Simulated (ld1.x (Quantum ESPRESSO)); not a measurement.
## Building the TM potential for P (Z = 15) (LDA (PZ), scalar-relativistic).

| Item | Value |
| --- | --- |
| Element | phosphorus |
| Generator | ld1.x (Quantum ESPRESSO) 7.5 |
| Type | norm-conserving Troullier–Martins (Kleinman–Bylander form) |
| Functional | LDA (PZ) |
| Relativity | scalar-relativistic |
| Frozen core | [He] |
| Valence charge | 13 |
| Reference configuration | 2s2 2p6 3s2 3p3 |
| Partial waves | 2p (bound): rc 0.70 bohr; 2s (bound): rc 0.30 bohr |
| Local potential | the s channel |
| Core correction | none |

Occupied shells without a wave of their own: 3p, 3s. They enter only through the test configuration that unscreens the potential.

All-electron outer shells of the reference configuration (LDA (PZ), scalar-relativistic, ld1.x):

```
shell  level (eV)  outermost node (bohr)  outermost maximum (bohr)
   1s    -2076.07                      –                      0.07
   2s     -173.14                   0.14                      0.42
   2p     -124.52                      –                      0.35
   3s      -14.02                   0.66                      1.56
   3p       -5.60                   0.64                      1.83
```

What the tests gave:

```
Largest excitation error : +498 meV (all-electron minus pseudo) for 2s2 2p6 3s2 3p0, out of 7 test configurations
```

A Bessel basis up to 400 Ry misses an occupied level by 0.22 Ry, so cutoffs and ghosts were not judged.

Generation and tests took about 3 s on one core of a shared server CPU.
